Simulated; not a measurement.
Reactions of H$_{6}$InNOSi, SMILES `[OH][InH][NH][SiH3]`.

Program: an electronic-structure code. Geometries: PBE0-D4/def2-TZVP. ΔE: electronic, gas phase. CCSD(T)/CBS adds triple-zeta CCSD(T) − MP2 to the extrapolated MP2 energy (def2 sets, frozen cores). This one scheme is used for every species, atoms too. For atomizations the MP2-based limit and the directly extrapolated one differ by several kJ/mol either way, and by 10 to 25 for some Ge, Se and Sn compounds, so smaller differences from it don't rank the levels. DFT in def2-TZVPP. Open shells (•) are unrestricted, without spin–orbit coupling. Spin–orbit coupling would lower the free atoms: a little for O, Si; strongly for In. Elements past krypton have def2 core potentials. For In outer-core shells are correlated without core-valence functions, so the limit isn't a true one: a few kJ/mol of doubt a bond, and 10 to 20 or more in all where bonds break to atoms. One conformer a species, not always the lowest.

```csv
reaction,CCSD/CBS(def2) (kJ/mol),PBE-D4 (kJ/mol),CCSD(T)/CBS(def2) (kJ/mol)
`[OH][InH][NH][SiH3]` + CH₃NH₂ → `C[NH][InH][OH]` + `N[SiH3]`,21,16,21
`[OH][InH][NH][SiH3]` + `C=C(O)Cl` → `O/C(Cl)=C/[SiH3]` + `[NH2][InH][OH]`,50,34,48
`[OH][InH][NH][SiH3]` + dimethylamine → `C[N](C)[InH][OH]` + `N[SiH3]`,19,15,17
`[OH][InH][NH][SiH3]` → `[OH][InH]`• + `[NH][SiH3]`•,356,326,367
`[OH][InH][NH][SiH3]` → 6 H• + In• + N• + O• + Si•,2965,2985,3012
```

Largest T1 diagnostic: 0.021, for `[OH][InH]`•.

Wall-clock times of runs on species here (4 to 13 atoms): PBE-D4/def2-TZVPP single point (11 runs), 0.65 to 3.7 s each on 2 to 4 threads, plus one NVIDIA H100 GPU for one of the runs; PBE0-D4/def2-TZVP vibrational analysis (9 runs), 15 s to 2.3 min each on 2 to 4 threads, plus one NVIDIA H100 GPU for one of the runs. They ran on various AMD EPYC, Arm Neoverse and Intel Xeon processors (where recorded). Some hosts and some GPUs were shared, and the program was a development build.
